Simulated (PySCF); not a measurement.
B(H)2(Cl)(HNMe2) (C2H9BClN), SMILES BCl.CNC (of its parts, which are bonded in the computed structure), neutral, multiplicity 1.

The structure is a stationary point at B3LYP-D3(BJ)/def2-SVP. The structure was generated by enumeration; whether it is a known compound was not checked.

Two levels are set side by side: TDDFT-PBE/def2-SVPD (PySCF) and TDDFT-LC-ωPBE/def2-SVPD (PySCF). Vertical, same geometry. The lowest singlet is HOMO→LUMO 100 % with PBE and HOMO→LUMO 77 % with the other functional; states are paired by order. Differences are taken from unrounded values.

| quantity | TDDFT-LC-ωPBE |
|---|---|
| lowest singlet excitation (eV) | 7.60 |
| lowest triplet excitation (TDA) (eV) | 7.38 |

Task: What does TDDFT-PBE give, and how far is it from TDDFT-LC-ωPBE? (Estimate from the structure and the level; the computed values follow.)

Result: 
```json
[
 {"quantity": "lowest singlet excitation (eV)", "TDDFT-PBE": "5.09", "TDDFT-PBE minus TDDFT-LC-ωPBE": "-2.51"},
 {"quantity": "lowest triplet excitation (TDA) (eV)", "TDDFT-PBE": "5.05", "TDDFT-PBE minus TDDFT-LC-ωPBE": "-2.32"}
]
```

Functionals without exact exchange tend to place singlet excitations lower, as here. Differences between two approximate levels are no errors against the true value.

Rough cost on one machine, each run with all the roots and properties that it gave: TDDFT-LC-ωPBE against TDDFT-PBE about 8 times.
